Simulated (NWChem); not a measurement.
|  | SMILES | formula | geometry optimised at |
|---|---|---|---|
| A | [SnH3][AsH2] | SnAsH5 | PBE0/def2-SVP |
| B | [NH]=[Cr](=[S])([SH])[Cl] | CrNH2S2Cl | B3LYP/6-31G* (spherical d) |
| C | F/C=C\C#C | C4H3F | PBE-D3(BJ)/def2-SVP |
| D | CC(F)=C(Cl)Cl | C3H3Cl2F | PBE0/def2-SVP |

Q: Rank by dipole moment, lowest first, as NWChem gives it at PW91/def2-SVP; def2 core potentials past Kr. Flexible species stand in one conformer each, which need not be the lowest.

A: A (0.38 D), C (1.17 D), D (1.71 D), B (2.83 D)
